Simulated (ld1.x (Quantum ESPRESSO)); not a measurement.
**berkelium (Bk): TM pseudisation with PBEsol, scalar-relativistic reference atom.**

Input for ld1.x (Quantum ESPRESSO) 7.5:

```
&input
   title='Bk', zed=97., rel=1, dft='PBESOL', iswitch=3,
   config='[Rn] 5f9 6d0 7s0 7p0',
   nld=4, rlderiv=4.35, eminld=-7.0, emaxld=5.0, deld=0.02
 /
 &inputp
   pseudotype=2, tm=.true., lloc=1,
   nlcc=.false.,
   file_pseudopw='Bk.UPF', file_wfcaegen='ae.wfc', file_wfcncgen='nc.wfc', file_beta='beta', file_chi='chi'
 /
4
6S  1  0   2.00   0.00  1.65  1.65  0.0
6D  3  2   0.00   0.00  4.00  4.00  0.0
5F  4  3   9.00   0.00  1.15  1.15  0.0
6P  2  1   6.00   0.00  1.75  1.75  0.0
 &test
   configts(1)='5f9 6s2 6p6 6d0 7s0 7p0'
 /
```

Command:

```bash
ld1.x < Bk.in > Bk.out
```

Resulting log (shortened: banner, matrices, multipoles, cross overlaps and the repeated all-electron block are left out):

```
Program LD1 v.7.5
     --------------------------- All-electron run ----------------------------

     Bk
     scalar relativistic calculation

     atomic number is 97.00
     dft =PBESOL   lsd =0 sic =0 latt =0  beta=0.20 tr2=1.0E-14
     Exchange-correlation= PBESOL
                           (   1   4  10   8   0   0   0)
     mesh =1295 r(mesh) =  99.51307 a.u. xmin = -7.00 dx = 0.01250
     1 Ry =  13.60569312 eV, c = 137.03599908

     n l     nl                  e(Ry)          e(Ha)          e(eV)
     1 0     1S 1( 2.00)     -9727.1214     -4863.5607   -132344.2281
     2 0     2S 1( 2.00)     -1857.2900      -928.6450    -25269.7183
     2 1     2P 1( 6.00)     -1510.4033      -755.2016    -20550.0834
     3 0     3S 1( 2.00)      -477.4998      -238.7499     -6496.7160
     3 1     3P 1( 6.00)      -382.5134      -191.2567     -5204.3605
     4 0     4S 1( 2.00)      -126.0567       -63.0284     -1715.0894
     4 1     4P 1( 6.00)       -95.1327       -47.5663     -1294.3462
     3 2     3D 1(10.00)      -307.3201      -153.6601     -4181.3033
     5 0     5S 1( 2.00)       -29.3753       -14.6876      -399.6711
     5 1     5P 1( 6.00)       -19.5680        -9.7840      -266.2359
     4 2     4D 1(10.00)       -66.5279       -33.2639      -905.1577
     6 0     6S 1( 2.00)        -5.0489        -2.5244       -68.6938
     5 2     5D 1(10.00)        -9.9467        -4.9734      -135.3324
     4 3     4F 1(14.00)       -37.0433       -18.5217      -504.0003
     6 1     6P 1( 6.00)        -2.7840        -1.3920       -37.8789
     5 3     5F 1( 9.00)        -1.2956        -0.6478       -17.6279
     6 2     6D 1( 0.00)        -0.9622        -0.4811       -13.0911
     7 0     7S 1( 0.00)        -1.1054        -0.5527       -15.0402
     7 1     7P 1( 0.00)        -0.7146        -0.3573        -9.7232

     final scf error:  5.6E-15 reached in  40 iterations

     Etot =  -64138.372802 Ry,  -32069.186401 Ha, -872647.017755 eV

     Ekin =   77465.490321 Ry,   38732.745160 Ha, 1053971.688924 eV
     Encl = -164167.529931 Ry,  -82083.764965 Ha,-2233613.032995 eV
     Eh   =   23588.484137 Ry,   11794.242068 Ha,  320937.676398 eV
     Exc  =   -1024.817329 Ry,    -512.408664 Ha,  -13943.350082 eV

     normalization and overlap integrals

     s(1S/1S) =  1.000000  <r> =   0.0126  <r2> =    0.0002  r(max) =   0.0074
     s(2S/2S) =  1.000000  <r> =   0.0528  <r2> =    0.0033  r(max) =   0.0445
     s(2P/2P) =  1.000000  <r> =   0.0500  <r2> =    0.0031  r(max) =   0.0388
     s(3S/3S) =  1.000000  <r> =   0.1363  <r2> =    0.0213  r(max) =   0.1256
     s(3P/3P) =  1.000000  <r> =   0.1420  <r2> =    0.0234  r(max) =   0.1304
     s(4S/4S) =  1.000000  <r> =   0.2936  <r2> =    0.0973  r(max) =   0.2795
     s(4P/4P) =  1.000000  <r> =   0.3189  <r2> =    0.1154  r(max) =   0.3013
     s(3D/3D) =  1.000000  <r> =   0.1295  <r2> =    0.0196  r(max) =   0.1068
     s(5S/5S) =  1.000000  <r> =   0.6005  <r2> =    0.4030  r(max) =   0.5771
     s(5P/5P) =  1.000000  <r> =   0.6797  <r2> =    0.5185  r(max) =   0.6378
     s(4D/4D) =  1.000000  <r> =   0.3299  <r2> =    0.1251  r(max) =   0.3051
     s(6S/6S) =  1.000000  <r> =   1.3274  <r2> =    1.9696  r(max) =   1.2066
     s(5D/5D) =  1.000000  <r> =   0.7896  <r2> =    0.7081  r(max) =   0.7138
     s(4F/4F) =  1.000000  <r> =   0.3215  <r2> =    0.1203  r(max) =   0.2626
     s(6P/6P) =  1.000000  <r> =   1.6710  <r2> =    3.1438  r(max) =   1.4737
     s(5F/5F) =  1.000000  <r> =   1.2227  <r2> =    1.8543  r(max) =   0.8939
     s(6D/6D) =  1.000000  <r> =   2.6869  <r2> =    8.3393  r(max) =   2.1712
     s(7S/7S) =  1.000000  <r> =   3.3356  <r2> =   12.4050  r(max) =   3.0050
     s(7P/7P) =  1.000000  <r> =   4.3812  <r2> =   21.4072  r(max) =   3.9562

     ------------------------ End of All-electron run ------------------------

     --------------------- Generating NC pseudopotential ---------------------

      Generating local pot.: lloc=1, matching radius rcloc =   1.7500

      Wfc   6S  rcut= 1.649  Using Troullier-Martins method

      Wfc   6D  rcut= 3.956  Using Troullier-Martins method

      Wfc   5F  rcut= 1.162  Using Troullier-Martins method

     ------------------- End of pseudopotential generation -------------------

     Computing logarithmic derivative in   4.34514
     Message from routine run_pseudo:
     Warning: convergence not achieved

       Warning: n=3, l=1 expected 1 nodes, found 0
       Setting wfc to zero for this iteration
       (This warning will only be printed once per wavefunction)

     Computing logarithmic derivative in   4.34514
     Computing the partial wave expansion
     R is outside the sphere for l=    0 j= 0.00
       no projector for channel:   1
     R is outside the sphere for l=    2 j= 0.00
     R is outside the sphere for l=    3 j= 0.00

     ---------------------- Testing the pseudopotential ----------------------

     Bk
     scalar relativistic calculation

     atomic number is 97.00   valence charge is 19.00
     dft =PBESOL   lsd =0 sic =0 latt =0  beta=0.20 tr2=1.0E-14
     mesh =1295 r(mesh) =  99.51307 xmin = -7.00 dx = 0.01250

     n l     nl             e AE (Ry)        e PS (Ry)    De AE-PS (Ry)
     4 3     5F   1( 9.00)       -1.29563       -1.29554       -0.00009
     1 0     6S   1( 2.00)       -5.04890       -5.04891        0.00001
     2 1     6P   1( 6.00)       -2.78404       -2.78406        0.00002
     3 2     6D   1( 0.00)       -0.96218       -0.96218        0.00000
     2 0     7S   1( 0.00)       -1.10544       -1.12146        0.01602  !
     3 1     7P   1( 0.00)       -0.71464       -0.71464        0.00000

     eps = 2.8E-10  iter =201

     Etot =  -64138.372802 Ry,  -32069.186401 Ha, -872647.017755 eV
     Etotps =  -217.966535 Ry,    -108.983267 Ha,   -2965.585786 eV

     Ekin =     156.563592 Ry,      78.281796 Ha,    2130.156182 eV
     Encl =    -423.400033 Ry,    -211.700016 Ha,   -5760.650911 eV
     Ehrt =     186.167962 Ry,      93.083981 Ha,    2532.944163 eV
     Ecxc =     -21.622029 Ry,     -10.811014 Ha,    -294.182691 eV
     Epseu=    -115.676027 Ry,     -57.838014 Ha,   -1573.852529 eV

     ---------------------- End of pseudopotential test ----------------------
```

Generation and configuration tests took about 6.7 s on one core of a shared server CPU.

Transferability test of the new file with ld1.x, input:

```
&input
   title='Bk', zed=97., rel=1, dft='PBESOL', iswitch=2,
   config='[Rn] 5f9 6d0 7s0 7p0'
 /
 &test
   file_pseudo='Bk.UPF', nconf=8,
   configts(1)='5f9 6s2 6p6 6d0 7s0 7p0',
   configts(2)='5f9 6s2 6p6 6d0 7s2 7p0',
   configts(3)='5f9 6s2 6p6 6d0 7s1 7p0',
   configts(4)='5f8 6s2 6p6 6d0 7s0 7p0',
   configts(5)='5f8 6s2 6p6 6d0 7s2 7p0',
   configts(6)='5f8 6s2 6p6 6d1 7s1 7p0',
   configts(7)='5f7 6s2 6p6 6d0 7s0 7p0',
   configts(8)='5f9 6s1 6p6 6d0 7s2 7p0'
 /
```

```bash
ld1.x < Bk.test.in > Bk.test.out
```

Pseudopotential blocks of its output, shortened (energy terms left out; the distinct warnings before each block abridged to one line each):

```
     Warning: convergence not achieved
     Warning: n=3, l=1 expected 1 nodes, found 0
     ---------------------- Testing the pseudopotential ----------------------

     n l     nl             e AE (Ry)        e PS (Ry)    De AE-PS (Ry)
     4 3     5F   1( 9.00)       -1.29563       -1.29554       -0.00009
     1 0     6S   1( 2.00)       -5.04890       -5.04891        0.00001
     2 1     6P   1( 6.00)       -2.78404       -2.78406        0.00002
     3 2     6D   1( 0.00)       -0.96218       -0.96218        0.00000
     2 0     7S   1( 0.00)       -1.10544       -1.12146        0.01602  !
     3 1     7P   1( 0.00)       -0.71464       -0.71464        0.00000

     eps = 6.7E-12  iter =201

     Etot =  -64138.372802 Ry,  -32069.186401 Ha, -872647.017758 eV
     Etotps =  -217.966535 Ry,    -108.983267 Ha,   -2965.585786 eV

     ---------------------- End of pseudopotential test ----------------------

          Warning: convergence not achieved
     ---------------------- Testing the pseudopotential ----------------------

     n l     nl             e AE (Ry)        e PS (Ry)    De AE-PS (Ry)
     4 3     5F   1( 9.00)       -0.26477       -0.25205       -0.01272  !
     1 0     6S   1( 2.00)       -4.00818       -3.99594       -0.01225  !
     2 1     6P   1( 6.00)       -1.74803       -1.73675       -0.01128  !
     3 2     6D   1( 0.00)       -0.06751       -0.06149       -0.00602  !
     2 0     7S   1( 2.00)       -0.29166       -0.29485        0.00319
     3 1     7P   1( 0.00)       -0.06323       -0.06323        0.00000

     eps = 5.7E-11  iter =201

     Etot =  -64139.743055 Ry,  -32069.871528 Ha, -872665.661001 eV
     Etotps =  -219.355326 Ry,    -109.677663 Ha,   -2984.481254 eV
     dEtot_ae =      -1.370253 Ry
     dEtot_ps =      -1.388791 Ry,   Delta E=       0.018538 Ry

     ---------------------- End of pseudopotential test ----------------------

          Warning: convergence not achieved
     ---------------------- Testing the pseudopotential ----------------------

     n l     nl             e AE (Ry)        e PS (Ry)    De AE-PS (Ry)
     4 3     5F   1( 9.00)       -0.74435       -0.73658       -0.00777  !
     1 0     6S   1( 2.00)       -4.49175       -4.48445       -0.00730  !
     2 1     6P   1( 6.00)       -2.23109       -2.22457       -0.00651  !
     3 2     6D   1( 0.00)       -0.48242       -0.47847       -0.00395
     2 0     7S   1( 1.00)       -0.67923       -0.68753        0.00831  !
     3 1     7P   1( 0.00)       -0.37036       -0.37036        0.00000

     eps = 2.0E-11  iter =201

     Etot =  -64139.261794 Ry,  -32069.630897 Ha, -872659.113100 eV
     Etotps =  -218.868091 Ry,    -109.434046 Ha,   -2977.852084 eV
     dEtot_ae =      -0.888991 Ry
     dEtot_ps =      -0.901556 Ry,   Delta E=       0.012565 Ry

     ---------------------- End of pseudopotential test ----------------------

          Warning: convergence not achieved
     ---------------------- Testing the pseudopotential ----------------------

     n l     nl             e AE (Ry)        e PS (Ry)    De AE-PS (Ry)
     4 3     5F   1( 8.00)       -2.33956       -2.34605        0.00649  !
     1 0     6S   1( 2.00)       -6.06648       -6.06943        0.00294
     2 1     6P   1( 6.00)       -3.72047       -3.71863       -0.00184
     3 2     6D   1( 0.00)       -1.70583       -1.69887       -0.00696  !
     2 0     7S   1( 0.00)       -1.72338       -1.75163        0.02825  !
     3 1     7P   1( 0.00)       -1.21898       -1.21898        0.00000

     eps = 5.7E-11  iter =201

     Etot =  -64136.562749 Ry,  -32068.281375 Ha, -872622.390730 eV
     Etotps =  -216.156849 Ry,    -108.078425 Ha,   -2940.963756 eV
     dEtot_ae =       1.810053 Ry
     dEtot_ps =       1.809686 Ry,   Delta E=       0.000367 Ry

     ---------------------- End of pseudopotential test ----------------------

          Warning: convergence not achieved
     ---------------------- Testing the pseudopotential ----------------------

     n l     nl             e AE (Ry)        e PS (Ry)    De AE-PS (Ry)
     4 3     5F   1( 8.00)       -1.13599       -1.12042       -0.01557  !
     1 0     6S   1( 2.00)       -4.85725       -4.84021       -0.01704  !
     2 1     6P   1( 6.00)       -2.52717       -2.50852       -0.01865  !
     3 2     6D   1( 0.00)       -0.63781       -0.62305       -0.01476  !
     2 0     7S   1( 2.00)       -0.78641       -0.79517        0.00877  !
     3 1     7P   1( 0.00)       -0.43054       -0.43054        0.00000

     eps = 6.8E-12  iter =201

     Etot =  -64139.054998 Ry,  -32069.527499 Ha, -872656.299499 eV
     Etotps =  -218.685036 Ry,    -109.342518 Ha,   -2975.361495 eV
     dEtot_ae =      -0.682195 Ry
     dEtot_ps =      -0.718501 Ry,   Delta E=       0.036306 Ry

     ---------------------- End of pseudopotential test ----------------------

          Warning: convergence not achieved
     ---------------------- Testing the pseudopotential ----------------------

     n l     nl             e AE (Ry)        e PS (Ry)    De AE-PS (Ry)
     4 3     5F   1( 8.00)       -1.03566       -1.03754        0.00188
     1 0     6S   1( 2.00)       -4.75323       -4.75071       -0.00251
     2 1     6P   1( 6.00)       -2.43202       -2.42419       -0.00782  !
     3 2     6D   1( 1.00)       -0.57464       -0.56682       -0.00782  !
     2 0     7S   1( 1.00)       -0.73945       -0.75241        0.01296  !
     3 1     7P   1( 0.00)       -0.40155       -0.40155        0.00000

     eps = 6.3E-12  iter =201

     Etot =  -64138.898304 Ry,  -32069.449152 Ha, -872654.167567 eV
     Etotps =  -218.505977 Ry,    -109.252988 Ha,   -2972.925265 eV
     dEtot_ae =      -0.525501 Ry
     dEtot_ps =      -0.539442 Ry,   Delta E=       0.013940 Ry

     ---------------------- End of pseudopotential test ----------------------

          Warning: convergence not achieved
     ---------------------- Testing the pseudopotential ----------------------

     n l     nl             e AE (Ry)        e PS (Ry)    De AE-PS (Ry)
     4 3     5F   1( 7.00)       -3.49805       -3.51368        0.01563  !
     1 0     6S   1( 2.00)       -7.17614       -7.18451        0.00838  !
     2 1     6P   1( 6.00)       -4.73685       -4.73363       -0.00322
     3 2     6D   1( 0.00)       -2.53768       -2.52021       -0.01747  !
     2 0     7S   1( 0.00)       -2.40598       -2.45346        0.04748  !
     3 1     7P   1( 0.00)       -1.79475       -0.53842       -1.25632  !

     eps = 3.5E-11  iter =201

     Etot =  -64133.648891 Ry,  -32066.824446 Ha, -872582.745674 eV
     Etotps =  -213.235607 Ry,    -106.617804 Ha,   -2901.218233 eV
     dEtot_ae =       4.723911 Ry
     dEtot_ps =       4.730928 Ry,   Delta E=      -0.007017 Ry

     ---------------------- End of pseudopotential test ----------------------

          Warning: convergence not achieved
     ---------------------- Testing the pseudopotential ----------------------

     n l     nl             e AE (Ry)        e PS (Ry)    De AE-PS (Ry)
     4 3     5F   1( 9.00)       -1.10586       -1.08812       -0.01774  !
     1 0     6S   1( 1.00)       -4.84712       -4.82938       -0.01774  !
     2 1     6P   1( 6.00)       -2.52901       -2.51335       -0.01565  !
     3 2     6D   1( 0.00)       -0.64401       -0.63193       -0.01208  !
     2 0     7S   1( 2.00)       -0.78875       -0.79711        0.00836  !
     3 1     7P   1( 0.00)       -0.43064       -0.43064        0.00000

     eps = 4.7E-12  iter =201

     Etot =  -64135.332770 Ry,  -32067.666385 Ha, -872605.656005 eV
     Etotps =  -214.954401 Ry,    -107.477201 Ha,   -2924.603620 eV
     dEtot_ae =       3.040033 Ry
     dEtot_ps =       3.012134 Ry,   Delta E=       0.027899 Ry

     ---------------------- End of pseudopotential test ----------------------
```
